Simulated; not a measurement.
Results of a calculation; reference values are marked as such.
All-electron atom: At III in [Hg] 6p2 7f1 (not the ground configuration).

Code: a radial shooting solver on a logarithmic mesh with Libxc functionals. Model: Dirac Kohn-Sham, PBE, spin-unpolarised, spherical densities, finite nucleus; open shells are shared between the two j in proportion to 2j + 1; Fermi nuclear charge, rms radius 5.5391 fm.

Energy parts (eV):
| part | energy |
|---|---|
| total | -623619.13 |
| kinetic | 735213.52 |
| electron-nucleus | -1583607.53 |
| Hartree | 236059.41 |
| exchange-correlation | -11284.53 |

Orbitals (lengths in bohr, moments of r in powers of bohr; r(max) is where P^2 peaks; r(90%) holds 90 % of the orbital's charge):
orbital      occ.  eigenvalue (eV)      <r>       <r^4>  r(90%)    r(max)
1s1/2           2        -95698.93  0.01529   2.957e-07  0.0281  0.009301
2s1/2           2        -17356.63  0.06359  0.00004170   0.100   0.05456
2p1/2           2        -16701.34  0.05196  0.00002434  0.0872   0.03964
2p3/2           4        -14101.62  0.06126  0.00004101  0.0995   0.04771
3s1/2           2        -4254.874   0.1653    0.001496   0.244    0.1536
3p1/2           2        -3955.972   0.1559    0.001286   0.235    0.1428
3p3/2           4        -3369.929   0.1728    0.001886   0.259    0.1590
3d3/2           4        -2880.037   0.1498    0.001222   0.233    0.1231
3d5/2           6        -2756.785   0.1548    0.001368   0.239    0.1275
4s1/2           2        -1022.834   0.3632     0.03196   0.521    0.3440
4p1/2           2        -891.2789   0.3632     0.03330   0.527    0.3409
4p3/2           4        -744.9270   0.3983     0.04773   0.576    0.3733
4d3/2           4        -530.8920   0.4000     0.05334   0.595    0.3632
4d5/2           6        -503.5944   0.4110     0.05922   0.610    0.3729
4f5/2           6        -224.7122   0.4148     0.07878   0.653    0.3254
4f7/2           8        -218.2164   0.4207     0.08322   0.662    0.3298
5s1/2           2        -212.8352   0.7894      0.6926    1.12    0.7373
5p1/2           2        -165.7769   0.8345      0.8944    1.20    0.7676
5p3/2           4        -135.9447   0.9196       1.323    1.32    0.8419
5d3/2           4         -68.7726    1.095       2.986    1.62    0.9491
5d5/2           6         -64.8136    1.130       3.398    1.67    0.9767
6s1/2           2         -44.1979    1.853       21.17    2.64     1.680
6p1/2    0.666667         -32.4769    2.111       36.67    3.04     1.884
6p3/2     1.33333         -28.3025    2.331       54.04    3.35     2.085
7f5/2    0.428571          -3.7319    12.12       37880    17.0     13.27
7f7/2    0.571429          -3.7137    12.13       38290    17.0     13.33

The highest occupied level is 7f7/2 at -3.714 eV. Summed over all electrons, <r^2> = 214.3 bohr^2, which gives a Langevin (diamagnetic) susceptibility term of -170 x 10^-6 cm^3/mol. The electron density at the nucleus is 3.504e+06 e/bohr^3. The density falls to 0.001 e/bohr^3 at r = 3.79 bohr.

Run on one thread of a shared host, so times are rough (Arm Neoverse N1): 0.27 s of CPU time, 0.27 s wall, 16 iterations on 2338 mesh points.
